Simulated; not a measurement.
Task: Name a neutral molecule of C, F, O, Ti and H with LUMO energy (PBE/def2-TZVPP) between -3.50 and -3.20 eV and HOMO energy (PBE/def2-TZVPP) between -6.85 and -6.55 eV (PBE0-D4/def2-TZVP geometry).

Result: `CC1=CC(C(F)(F)F)=[O+][Ti-]([OH])([OH])([OH])[O]1` (-3.29 eV, -6.59 eV). Other molecules can fit too; these were computed, each in one conformer that needn't be the lowest.

Wall time of a run on this molecule: PBE0-D4/def2-TZVP relaxation, 28 s. It ran on one NVIDIA H100 GPU, with 11 threads of AMD EPYC 7R13. Shared host; development build.
